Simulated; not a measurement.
The numbers below are computed, except where a source is named.
All-electron atom: O3+ in 1s1.5 2s2 2p1 3p0.5 (fractional occupations, a model configuration).

Level of theory: non-relativistic Kohn-Sham, revTPSS, spin-polarised, spherical densities, point nucleus; open shells are filled with parallel spins first; meta-GGA in the generalised Kohn-Sham scheme (a radial shooting solver on a logarithmic mesh with Libxc functionals).

Energy parts (hartree):
part                      energy
total                  -60.48533
kinetic                 60.37121
electron-nucleus      -132.66309
Hartree                 17.40557
exchange-correlation    -5.59903

Orbitals (lengths in bohr, moments of r in powers of bohr; r(90%) holds 90 % of the orbital's charge):
| orbital | occ. | eigenvalue (hartree) | r(90%) |
|---|---|---|---|
| 1s up | 1 | -23.56422 | 0.346 |
| 1s down | 0.5 | -22.88474 | 0.349 |
| 2s up | 1 | -3.36268 | 1.42 |
| 2s down | 1 | -3.21073 | 1.45 |
| 2p up | 1 | -2.83882 | 1.37 |
| 2p down | 0 | -2.64005 | 1.43 |
| 3p up | 0.5 | -0.89538 | 3.90 |

The highest occupied level is 3p up at -24.364 eV. The configuration is held as typed, so some empty levels lie below it. Virial ratio -V/T = 2.00189. Spin moment in Bohr magnetons: 2. The density falls to 0.001 e/bohr^3 at r = 3.34 bohr.

Cost: the run behind this took 0.15 s (wall time) on one thread (processor not recorded).
